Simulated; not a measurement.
Results of a calculation; reference values are marked as such.
Minus the highest occupied eigenvalue as an estimate of the ionisation energy, Lu20+ to Lu39+. The LB94 potential has the -1/r tail that LDA and GGA lack but no energy functional. Level of theory: scalar-relativistic Kohn-Sham, LB94 model potential, spin-polarised, spherical densities, finite nucleus; open shells are filled with parallel spins first (spin-orbit coupling, left out, can overturn this in heavy ions); Fermi nuclear charge, rms radius 5.37 fm (a radial shooting solver on a logarithmic mesh with Libxc functionals).

| species | configuration | HOMO | -e(HOMO) (eV) | <r> (bohr) | IE, NIST (eV) | kind |
|---|---|---|---|---|---|---|
| Lu20+ | [Kr] 4d10 4f5 | 4f up | 534.91 | 0.514 | 560 | theory |
| Lu21+ | [Kr] 4d10 4f4 | 4f up | 577.16 | 0.505 | 600 | theory |
| Lu22+ | [Kr] 4d10 4f3 | 4f up | 620.56 | 0.495 | 630 | theory |
| Lu23+ | [Kr] 4d10 4f2 | 4f up | 665.08 | 0.487 | 670 | theory |
| Lu24+ | [Kr] 4d10 4f1 | 4f up | 710.69 | 0.478 | 713 | theory |
| Lu25+ | [Kr] 4d10 | 4d | 944.73 | 0.484 | 941 | theory |
| Lu26+ | [Kr] 4d9 | 4d down | 990.71 | 0.479 | 985 | theory |
| Lu27+ | [Kr] 4d8 | 4d down | 1037.3 | 0.475 | 1032 | theory |
| Lu28+ | [Kr] 4d7 | 4d down | 1084.6 | 0.470 | 1081 | theory |
| Lu29+ | [Kr] 4d6 | 4d down | 1132.5 | 0.466 | 1130 | theory |
| Lu30+ | [Kr] 4d5 | 4d up | 1187.7 | 0.462 | 1178 | theory |
| Lu31+ | [Kr] 4d4 | 4d up | 1236.9 | 0.458 | 1242 | theory |
| Lu32+ | [Kr] 4d3 | 4d up | 1286.8 | 0.454 | 1292 | theory |
| Lu33+ | [Kr] 4d2 | 4d up | 1337.3 | 0.450 | 1345 | theory |
| Lu34+ | [Kr] 4d1 | 4d up | 1388.4 | 0.446 | 1395 | theory |
| Lu35+ | [Kr] | 4p | 1616.2 | 0.443 | 1591 | theory |
| Lu36+ | [Ar] 3d10 4s2 4p5 | 4p down | 1668.4 | 0.440 | 1641 | theory |
| Lu37+ | [Ar] 3d10 4s2 4p4 | 4p down | 1721.1 | 0.436 | 1696 | theory |
| Lu38+ | [Ar] 3d10 4s2 4p3 | 4p up | 1778.9 | 0.435 | 1747 | theory |
| Lu39+ | [Ar] 3d10 4s2 4p2 | 4p up | 1832.4 | 0.432 | 1875 | theory |

Reference values: NIST Atomic Spectra Database (exp. = measured, semi-emp. = semi-empirical, theory = theoretical value adopted there). Open shells are spherical and high-spin; term and fine-structure splittings are not resolved. Spin-orbit splitting is averaged out at the scalar-relativistic level.

Run times: 20 timed runs behind this took 0.12 to 0.25 s of wall time each (median 0.18 s), on one thread (processor not recorded).
